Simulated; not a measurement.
The numbers below are computed, except where a source is named.
N, configuration 1s1.75 2s2 2p3 3s0.25 (fractional occupations, a model configuration).

Code: a radial shooting solver on a logarithmic mesh with Libxc functionals. Model: Dirac Kohn-Sham, LDA (Slater exchange, Perdew-Zunger correlation), spin-unpolarised, spherical densities, point nucleus; open shells are shared between the two j in proportion to 2j + 1.

Energy parts (hartree):
| part | energy |
|---|---|
| total | -50.48099 |
| kinetic | 50.25494 |
| electron-nucleus | -119.06666 |
| Hartree | 24.05161 |
| exchange-correlation | -5.72088 |

Orbitals (lengths in bohr, moments of r in powers of bohr; <r^-3> diverges for s and p1/2):
orbital  occ.  eigenvalue (hartree)    <r^4>   <1/r>   <r^-3>  small-component weight
1s1/2    1.75             -14.61601  0.01306   6.661        -                5.90e-04
2s1/2       2              -0.78006    7.853   1.139        -                6.78e-05
2p1/2       1              -0.36517    15.14   1.010        -                5.60e-05
2p3/2       2              -0.36430    15.21   1.009    3.741                5.59e-05
3s1/2    0.25              -0.03847     6004  0.1875        -                3.13e-06
3p1/2       0              -0.01240    30250  0.1200        -                1.41e-06
3p3/2       0              -0.01239    30290  0.1199  0.04655                1.41e-06

The highest occupied level is 3s1/2 at -1.047 eV. Summed over all electrons, <r^2> = 25.91 bohr^2, which gives a Langevin (diamagnetic) susceptibility term of -20.5 x 10^-6 cm^3/mol. The density falls to 0.001 e/bohr^3 at r = 3.38 bohr.

Timing: the run behind this took 0.07 s (wall time) on one thread (processor not recorded).
